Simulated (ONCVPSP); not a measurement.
## Cutoff test, copper, ONCV

- Element: Cu (Z = 29)
- Generator: ONCVPSP 4.0.1
- Type: optimised norm-conserving Vanderbilt (ONCV)
- Functional: LDA (Perdew-Wang 92)
- Relativity: scalar-relativistic
- Frozen core: [Ne]
- Valence charge: 19
- Reference configuration: 3s2 3p6 3d10 4s1
- Partial waves: 3s+4s: rc 1.35 bohr, ncon 5, nbas 9, qcut 11 1/bohr, 2 projectors; 3p: rc 0.85 bohr, ncon 4, nbas 8, qcut 18.8 1/bohr, 2 projectors, debl 0.6 Ha; 3d: rc 1.10 bohr, ncon 5, nbas 10, qcut 12.7 1/bohr, 2 projectors, debl 3.5 Ha
- Local potential: polynomial inside 0.55 bohr (lpopt 5, dvloc0 0 Ha)
- Core correction: Teter function, fcfact 4, rcfact 1.15

In the p channel the program set the typed energies aside and used -2.647, 0.250 Ha.

Question: For each optimised wave give the share of its norm inside rc, the residual kinetic energy above qcut (Ha) and the cutoffs (Ha) for errors of 10, 1, 0.1 and 0.01 mHa per electron.

Answer:

```json
{"wave": "3s", "norm inside rc": "0.975", "residual KE": "5.0e-07", "10 mHa": "27.1", "1 mHa": "38.8", "0.1 mHa": "46.8", "0.01 mHa": "53.0"}
{"wave": "4s", "norm inside rc": "0.050", "residual KE": "2.5e-07", "10 mHa": "9.2", "1 mHa": "30.6", "0.1 mHa": "42.1", "0.01 mHa": "50.4"}
{"wave": "3p", "norm inside rc": "0.683", "residual KE": "2.2e-08", "10 mHa": "45.4", "1 mHa": "91.6", "0.1 mHa": "115.2", "0.01 mHa": "133.9"}
{"wave": "p projector 2", "norm inside rc": "0.034", "residual KE": "1.0e-09", "10 mHa": "24.8", "1 mHa": "39.2", "0.1 mHa": "91.8", "0.01 mHa": "115.7"}
{"wave": "3d", "norm inside rc": "0.656", "residual KE": "3.3e-04", "10 mHa": "64.0", "1 mHa": "75.0", "0.1 mHa": "188.3", "0.01 mHa": "446.6"}
{"wave": "d projector 2", "norm inside rc": "0.068", "residual KE": "4.4e-04", "10 mHa": "63.0", "1 mHa": "76.3", "0.1 mHa": "119.5", "0.01 mHa": "341.1"}
```

The occupied waves need 92 Ha and 188 Ha for 1 and 0.1 mHa. 1 of 4 tests not solved or not reliable.

The ONCVPSP run behind this took 4.5 s of wall time on one thread (processor not recorded).
